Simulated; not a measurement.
Species: C₃H₅Cl, charge 0, singlet. C3H5Cl (SMILES C=CCCl).
B3LYP-D3(BJ)/def2-TZVP minimum from the program:
```
C
C 1 1.3264
H 2 1.0820 1 121.55
H 2 1.0839 3 116.93 1 179.92
H 1 1.0848 2 120.45 3 -0.89
C 1 1.4857 5 116.06 2 -179.76
H 6 1.0868 1 112.06 5 178.85
H 6 1.0881 7 109.69 1 125.24
Cl 6 1.8209 7 106.56 8 113.26
```
Charge 0, spin multiplicity 1.

Wanted: atomisation energy (electronic, to ground-state atoms), in kcal/mol. UHF or UKS for unpaired electrons; spin-orbit terms are left out. CBS(X,Y): correlation extrapolated as X^-3, Hartree-Fock from the larger set. A bracket is a step between two methods taken in the basis named. The functionals are non-relativistic, so their misses hold any scalar relativity. Double hybrids freeze cores in their MP2 part. 'core' is core correlation in cc-pwCVTZ (1s frozen past Ne), 'X2C' scalar relativity in cc-pVTZ-DK, both at CCSD(T). For partners of very few electrons the exact lower level stands in for a higher one.

CCSD(T)/CBS(cc-pV(T+d)Z,cc-pV(Q+d)Z) + [CCSDT(Q) - CCSD(T)]/cc-pV(D+d)Z + core + X2C gives 840.4 kcal/mol.

**Question.** What does PBE/def2-TZVPD give here, and how do the other levels compare?

**Answer.** PBE gives 855.6 kcal/mol, 15.2 kcal/mol above it. Differences of the others: r2SCAN/def2-TZVPD -1.0; B3LYP/def2-TZVPD -8.6; PBE0/def2-TZVPD 1.9; B2PLYP/def2-TZVPD -12.5; CCSD(T)/CBS(cc-pV(T+d)Z,cc-pV(Q+d)Z) + core + X2C -0.6 kcal/mol. Nearer than PBE: r2SCAN/def2-TZVPD, B3LYP/def2-TZVPD, PBE0/def2-TZVPD, B2PLYP/def2-TZVPD, CCSD(T)/CBS(cc-pV(T+d)Z,cc-pV(Q+d)Z) + core + X2C.
